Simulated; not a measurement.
Species: neutral thorium. Configuration: [Rn] 6d2 7s2 (the NIST ground configuration).

Calculated with a radial shooting solver on a logarithmic mesh with Libxc functionals: Dirac Kohn-Sham, LDA (Slater exchange, Perdew-Wang correlation), spin-unpolarised, spherical densities, point nucleus; open shells are shared between the two j in proportion to 2j + 1.

Energy parts (hartree):
total: -26523.0415
kinetic: 32162.1574
electron-nucleus: -68168.0054
Hartree: 9928.7542
exchange-correlation: -445.9477

Orbitals (lengths in bohr, moments of r in powers of bohr):
1s1/2: occ. 2; eigenvalue (hartree) -4032.687; <r> 0.01409; <r^4> 2.199e-07
2s1/2: occ. 2; eigenvalue (hartree) -747.0079; <r> 0.05845; <r^4> 0.00003020
2p1/2: occ. 2; eigenvalue (hartree) -719.8458; <r> 0.04747; <r^4> 0.00001740
2p3/2: occ. 4; eigenvalue (hartree) -593.7470; <r> 0.05743; <r^4> 0.00003173
3s1/2: occ. 2; eigenvalue (hartree) -187.1610; <r> 0.1521; <r^4> 0.001077
3p1/2: occ. 2; eigenvalue (hartree) -174.8281; <r> 0.1431; <r^4> 0.0009177
3p3/2: occ. 4; eigenvalue (hartree) -145.9501; <r> 0.1611; <r^4> 0.001423
3d3/2: occ. 4; eigenvalue (hartree) -126.2477; <r> 0.1390; <r^4> 0.0009063
3d5/2: occ. 6; eigenvalue (hartree) -120.3209; <r> 0.1444; <r^4> 0.001029
4s1/2: occ. 2; eigenvalue (hartree) -47.01118; <r> 0.3317; <r^4> 0.02220
4p1/2: occ. 2; eigenvalue (hartree) -41.50118; <r> 0.3304; <r^4> 0.02275
4p3/2: occ. 4; eigenvalue (hartree) -34.04865; <r> 0.3667; <r^4> 0.03410
4d3/2: occ. 4; eigenvalue (hartree) -25.22164; <r> 0.3645; <r^4> 0.03636
4d5/2: occ. 6; eigenvalue (hartree) -23.84376; <r> 0.3755; <r^4> 0.04072
4f5/2: occ. 6; eigenvalue (hartree) -12.25342; <r> 0.3677; <r^4> 0.04573
4f7/2: occ. 8; eigenvalue (hartree) -11.90209; <r> 0.3732; <r^4> 0.04836
5s1/2: occ. 2; eigenvalue (hartree) -10.36353; <r> 0.6976; <r^4> 0.4165
5p1/2: occ. 2; eigenvalue (hartree) -8.26243; <r> 0.7282; <r^4> 0.5084
5p3/2: occ. 4; eigenvalue (hartree) -6.54358; <r> 0.8080; <r^4> 0.7701
5d3/2: occ. 4; eigenvalue (hartree) -3.47524; <r> 0.9139; <r^4> 1.366
5d5/2: occ. 6; eigenvalue (hartree) -3.22287; <r> 0.9425; <r^4> 1.547
6s1/2: occ. 2; eigenvalue (hartree) -1.68689; <r> 1.535; <r^4> 9.900
6p1/2: occ. 2; eigenvalue (hartree) -1.07961; <r> 1.717; <r^4> 16.22
6p3/2: occ. 4; eigenvalue (hartree) -0.78777; <r> 1.946; <r^4> 27.20
6d3/2: occ. 0.8; eigenvalue (hartree) -0.12958; <r> 3.052; <r^4> 221.9
6d5/2: occ. 1.2; eigenvalue (hartree) -0.11030; <r> 3.226; <r^4> 282.1
7s1/2: occ. 2; eigenvalue (hartree) -0.16786; <r> 4.047; <r^4> 520.2

The highest occupied level is 6d5/2 at -3.001 eV. Summed over all electrons, <r^2> = 109.9 bohr^2, which gives a Langevin (diamagnetic) susceptibility term of -87 x 10^-6 cm^3/mol.

The calculation behind this took 0.26 s (wall time) on one thread (processor not recorded).
